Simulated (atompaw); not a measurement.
## Cutoff test, lawrencium (Lr), PAW (atompaw)

atompaw 4.2.0.5 input, output lines left out:

```
Lr 103
LDA-PW scalarrelativistic loggrid 2001 logderivrange -8 5 326
7 7 6 5 0 0
7 0 1.5
7 1 1.5
6 2 0
0 0 0
c
c
c
c
c
v
v
c
c
c
c
v
v
c
c
c
v
c
v
3
3.00 2.45 2.25 2.55
n
n
y
0.6
n
y
1.9
n
bloechl sinc
4 -0.5 ultrasoft
```

The pseudo-atom Hamiltonian at the reference potential is diagonalised in spherical Bessel functions j_l(qr) that vanish at 20 bohr, with q² up to the cutoff. All-electron valence levels (Ry): 6s -5.5103, 7s -0.5419, 6p -2.4672, 7p -0.1711, 6d -0.2864, 5f -1.1345.

How do the lowest levels (Ry) of each channel move with the cutoff, and are there ghosts?

```json
{"cutoff (Ry)": "8", "s #1": "-5.2568", "s #2": "-0.5049", "p #1": "-2.1927", "p #2": "-0.1458", "p #3": "0.0262", "d #1": "-0.2207", "f #1": "-0.7911", "Σ f·Δε (mRy)": "7055.0"}
{"cutoff (Ry)": "10", "s #1": "-5.3913", "s #2": "-0.5228", "p #1": "-2.3241", "p #2": "-0.1566", "p #3": "0.0234", "d #1": "-0.2502", "f #1": "-0.9383", "Σ f·Δε (mRy)": "3893.2"}
{"cutoff (Ry)": "12", "s #1": "-5.4593", "s #2": "-0.5331", "p #1": "-2.4001", "p #2": "-0.1635", "p #3": "0.0216", "d #1": "-0.2690", "f #1": "-1.0202", "Σ f·Δε (mRy)": "2129.8"}
{"cutoff (Ry)": "18", "s #1": "-5.5059", "s #2": "-0.5413", "p #1": "-2.4608", "p #2": "-0.1702", "p #3": "0.0199", "d #1": "-0.2849", "f #1": "-1.1032", "Σ f·Δε (mRy)": "487.9"}
{"cutoff (Ry)": "21", "s #1": "-5.5088", "s #2": "-0.5418", "p #1": "-2.4650", "p #2": "-0.1708", "p #3": "0.0198", "d #1": "-0.2860", "f #1": "-1.1166", "Σ f·Δε (mRy)": "267.8"}
{"cutoff (Ry)": "25", "s #1": "-5.5098", "s #2": "-0.5419", "p #1": "-2.4668", "p #2": "-0.1711", "p #3": "0.0197", "d #1": "-0.2863", "f #1": "-1.1277", "Σ f·Δε (mRy)": "99.0"}
{"cutoff (Ry)": "30", "s #1": "-5.5102", "s #2": "-0.5419", "p #1": "-2.4671", "p #2": "-0.1711", "p #3": "0.0197", "d #1": "-0.2864", "f #1": "-1.1324", "Σ f·Δε (mRy)": "30.5"}
{"cutoff (Ry)": "35", "s #1": "-5.5103", "s #2": "-0.5419", "p #1": "-2.4672", "p #2": "-0.1711", "p #3": "0.0197", "d #1": "-0.2864", "f #1": "-1.1340", "Σ f·Δε (mRy)": "7.9"}
{"cutoff (Ry)": "45", "s #1": "-5.5103", "s #2": "-0.5419", "p #1": "-2.4672", "p #2": "-0.1711", "p #3": "0.0197", "d #1": "-0.2864", "f #1": "-1.1344", "Σ f·Δε (mRy)": "0.7"}
{"cutoff (Ry)": "50", "s #1": "-5.5103", "s #2": "-0.5419", "p #1": "-2.4672", "p #2": "-0.1711", "p #3": "0.0197", "d #1": "-0.2864", "f #1": "-1.1345", "Σ f·Δε (mRy)": "0.3"}
{"cutoff (Ry)": "55", "s #1": "-5.5103", "s #2": "-0.5419", "p #1": "-2.4672", "p #2": "-0.1711", "p #3": "0.0197", "d #1": "-0.2864", "f #1": "-1.1345", "Σ f·Δε (mRy)": "0.1"}
{"cutoff (Ry)": "400", "s #1": "-5.5103", "s #2": "-0.5419", "p #1": "-2.4672", "p #2": "-0.1711", "p #3": "0.0197", "d #1": "-0.2864", "f #1": "-1.1345", "Σ f·Δε (mRy)": "0.0"}
```

Result: no extra level below or beside the all-electron valence levels (s, p, d, f tested); 10 mRy is reached at 35 Ry and 1 mRy at 45 Ry.

Cost: the atompaw run behind this took 25 s on one thread (processor not recorded).
